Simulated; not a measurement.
Geometry (Å), basis def2-TZVPD:
```xyz
2

K      0.00000     0.00000    -0.65262
O      0.00000     0.00000     1.54997
```

Output of a run of the program:

```
Functional definition: B2PLYP
integrals: 0.03 GiB planned
584 factors; integrals over basis functions are off by at most 9.0e-4 eV
mean field: 0.26 GiB planned
mean field evaluation 1: about -18358.6291 eV, gradient 2.9e1 eV
mean field evaluation 2: about -18358.6389 eV, gradient 2.9e1 eV
mean field evaluation 4: about -18361.8021 eV, gradient 7.5e0 eV
mean field evaluation 8: about -18362.1032 eV, gradient 2.0e-1 eV
mean field evaluation 16: about -18362.1036 eV, gradient 1.1e-4 eV
mean field evaluation 32: about -18362.0835 eV, gradient 2.2e0 eV
mean field evaluation 64: about -18265.9221 eV, gradient 5.5e1 eV
mean field -18362.10356010 eV, -674.7948595530 hartree, gradient 8.2e-6 eV, S^2 0.757064; 4 other end points of the search recorded, 0 dependent functions left out
10 core orbitals not correlated, not the lowest: weight in the atoms' cores, before any rotation towards them, 0.568 or more for the frozen orbitals, at most 0.431 for the correlated occupied ones
reference -18362.10368904 eV, -674.7948642912 hartree; 4, 3 occupied and 62, 63 virtual orbitals, 584 factors
second order -6.88951657 eV of doubles, -0.00000000 eV of singles
Total energy: -18363.96385851 eV, -674.8632242586 hartree
```

Question: Write an input that produces this run.

Answer: One answer among several that fit: 
Input:
```yaml
crystal:
  periodic: [false, false, false]
  atoms:
    - {symbol: K, position_ang: [-0.00000000, -0.00000000, -0.65261744]}
    - {symbol: O, position_ang: [0.00000000, 0.00000000, 1.54996642]}
basis:
  gaussian:
    orbitals: def2-TZVPD
hamiltonian:
  xc: {name: B2PLYP}
magnetization: {spin_polarized: true, initial_magnetization: 1}
correlation: {electrons: outside_noble_gas}
```
